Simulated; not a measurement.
The numbers below are computed, except where a source is named.
Problem. All-electron atom: Ac43+ in [Kr] 4d10. Code: a radial shooting solver on a logarithmic mesh with Libxc functionals. Model: non-relativistic Kohn-Sham, PBE, spin-polarised, spherical densities, point nucleus; relativity is left out, which matters for an element this heavy. Some entries of the table are withheld. Estimate them.

orbital,occ.,eigenvalue (hartree),r(max) (bohr),<r> (bohr)
1s,2,-3514.152,0.01128,0.01700
2s,2,-662.1052,0.06112,0.07124
2p,6,(1),0.04732,(2)
3s,2,-215.2983,0.1649,0.1762
3p,6,-205.7992,0.1546,0.1672
3d,10,-188.1703,0.1208,0.1451
4s,2,(3),0.3463,0.3532
4p,6,-91.54830,0.3414,0.3495
4d,10,-83.69181,(4),0.3380

Solution. 
(1) 2p eigenvalue (hartree): -642.0192
(2) 2p <r> (bohr): 0.06010
(3) 4s eigenvalue (hartree): -95.89183
(4) 4d r(max) (bohr): 0.3250

The run behind this took 0.13 s (wall time) on one thread (processor not recorded).
